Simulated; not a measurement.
Consider the substitution at a C–Sb bond: `CB[CH2][SbH2]` + H₂S → `CBCS` + stibine.

Calculated with an electronic-structure code (gas phase, PBE0-D4/def2-TZVP geometries, no zero-point term in ΔE). CCSD(T)/CBS adds triple-zeta CCSD(T) − MP2 to the extrapolated MP2 energy (def2 sets, frozen cores). This one scheme is used for every species. DFT in def2-TZVPP. B3LYP here is the variant with VWN-RPA as its local correlation; programs differ in this. def2 core potentials past Kr. For Sb outer-core shells are correlated without core-valence functions, which leaves a few kJ/mol of doubt a bond. Each species was taken in one conformer, which may not be the lowest. Close contacts that the SMILES don't draw, and that count in the energies: S···B 2.15 Å in `CBCS`.

```csv
level,ΔE (kcal/mol)
B3LYP-D4,10.8
ωB97X-V,9.4
ωB97M-V,9.6
PBE,7.3
B3LYP,9.9
MP2/def2-TZVPP,11.6
CCSD/def2-TZVPP,11.6
SCS-MP2/def2-QZVPP,12.3
```

**Question.** What does CCSD(T)/CBS give? (Best estimate.)

**Answer.** Computed: +12.2 kcal/mol. The listed levels differ from it by -1.4, -2.8, -2.6, -4.9, -2.3, -0.6, -0.6, 0.1 kcal/mol.

Largest T1 diagnostic among the species: 0.014.

The D4 term adds +0.9 kcal/mol with B3LYP and +0.6 kcal/mol with PBE0; it sums over pairs of atoms, weighted by their polarisabilities, and B3LYP, whose exchange is more repulsive, gets the larger term. In def2-TZVPP, CCSD(T) changes the Hartree–Fock value by −1.5 kcal/mol (the triples alone add −0.5 kcal/mol) and MP2 changes it by −0.9 kcal/mol.

CCSD(T)/CBS has its own doubt, a few kJ/mol and more with outer-core shells, so smaller differences from it don't rank the levels.

Wall times of runs on species here (3 to 12 atoms): PBE0-D4/def2-TZVPP single point (4 runs), 0.25 to 6.5 s each on 2 to 4 threads; wB97X-V/def2-TZVPP single point (4 runs), 0.45 to 14 s each on 2 to 4 threads; B97M-V/def2-TZVPP single point (3 runs), 0.55 to 75 s each on 2 threads; CCSD(T)/def2-TZVPP single point (4 runs), 0.3 s to 9.5 min each on 2 to 4 threads. They ran on Arm Neoverse V1 or Intel Xeon Platinum 8488C (where recorded). Some hosts were shared with other jobs. The program was a development build.
